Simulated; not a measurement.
Consider the cleavage of the B–Si bond: `B[SiH](F)[SeH]` + `[AlH2][SH]` → `B[S][AlH2]` + `F[SiH2][SeH]`.

Computed with an electronic-structure code on PBE0-D4/def2-TZVP structures; ΔE is electronic, products minus reactants. CBS: MP2 limit from def2 TZ/QZ plus the TZ coupled-cluster correction, frozen cores. This one scheme is used for every species. For Se outer-core shells are correlated without core-valence functions, which leaves a few kJ/mol of doubt a bond. Scalar relativity is left out up to krypton. Each species was taken in one conformer, which may not be the lowest. Close contacts that the SMILES don't draw, and that count in the energies: Se···B 2.25 Å in `B[SiH](F)[SeH]`.

`B[SiH](F)[SeH]`:

Cartesian coordinates in Å:
```
B 0.747 -0.432 0.760
Si 0.197 0.068 -1.020
F -0.872 -0.720 -1.906
Se -0.908 1.087 0.850
H 1.701 0.178 1.150
H 0.388 -1.436 1.294
H 0.740 1.154 -1.868
H -1.992 0.101 0.739
```

`[AlH2][SH]`:

Z-matrix (Å, degrees):
```
Al
S 1 2.181
H 1 1.579 2 116.5
H 1 1.581 2 118.9 3 -180.0
H 2 1.344 1 93.7 3 180.0
```

`B[S][AlH2]`:

Z-matrix (Å, degrees):
```
B
S 1 1.787
H 1 1.193 2 117.2
H 1 1.194 2 121.5 3 180.0
Al 2 2.205 1 99.5 3 180.0
H 5 1.580 2 116.4 1 180.0
H 5 1.578 2 119.3 1 0.0
```

`F[SiH2][SeH]`:

Cartesian coordinates in Å:
```
F -0.744 -1.544 0.568
Si 0.112 -0.195 0.516
Se 0.644 0.400 -1.596
H -0.705 0.853 1.165
H 1.396 -0.439 1.208
H -0.702 0.925 -1.862
```

```csv
level,ΔE (kcal/mol)
MP2/def2-QZVPP,-21.8
HF/CBS(def2),-33.5
```

**Question.** What does CCSD(T)/CBS give? (Estimate.)

**Answer.** Computed: -21.6 kcal/mol. The listed levels differ from it by -0.2, -11.9 kcal/mol.

Largest T1 diagnostic among the species: 0.014.

From PBE to PBE0 (25 % exact exchange), in def2-TZVPP and without D4, ΔE moves by −2.8 kcal/mol. In def2-TZVPP, CCSD(T) changes the Hartree–Fock value by +12.2 kcal/mol (the triples alone add +1.5 kcal/mol) and MP2 changes it by +11.8 kcal/mol.

CCSD(T)/CBS has its own doubt, a few kJ/mol and more with outer-core shells, so smaller differences from it don't rank the levels.

Wall times of runs on species here (5 to 8 atoms): PBE0-D4/def2-TZVPP single point (4 runs), 1.6 to 4.2 s each on 2 to 4 threads; MP2/def2-QZVPP single point (3 runs), 9.5 to 21 s each on 2 to 4 threads; PBE0-D4/def2-TZVP relaxation (4 runs), 9 to 40 s each on 2 to 4 threads; CCSD(T)/def2-TZVPP single point (4 runs), 5.5 to 95 s each on 2 to 4 threads; CCSD(T)/def2-QZVPP single point, 59 s on 2 threads; PBE0-D4/def2-TZVP vibrational analysis (3 runs), 32 to 82 s each on 2 threads. The processor was Arm Neoverse V1 (where recorded). Some hosts were shared, and the program was a development build.
